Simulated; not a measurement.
A geometry optimisation was started from the structure below. [iminoborane]+ (intended: bonds B1–N2, B1–H3, N2–H4), all coordinates scaled by 0.88.

```xyz
4

B      0.5119     0.0084     0.0149
N     -0.5782    -0.0175    -0.0179
H      1.5137     0.0301     0.0448
H     -1.4474    -0.0209    -0.0418
```
Charge +1, spin multiplicity 2.

The numbers are results of frozen-core MP2/def2-TZVP, unrestricted, not measurements.

After 7 energy evaluations the energy has fallen by 335.5 kJ/mol and the intended bonds are there. The end point (C∞v): minimum.

Final geometry:
```xyz
4

B      0.6149     0.0111     0.0181
N     -0.6922    -0.0134    -0.0204
H      1.7840     0.0327     0.0524
H     -1.7067    -0.0303    -0.0500
```

At the end point <S²> of the reference = 0.76. This linear structure has bending modes that are not degenerate, as happens for one component of a Π or Δ state; one real determinant describes such a state only in part. The multiplicity was held at 2; other spin states were not compared, and one may lie lower. Bonds are judged by distance (1.2 times the sum of covalent radii, 1.32 for bridging hydrogen, 1.5 where pieces are held stiffly; atoms across a flat four-ring of two O, N, S or halogen bridges, and doubly bridged s-block atoms, are not joined).
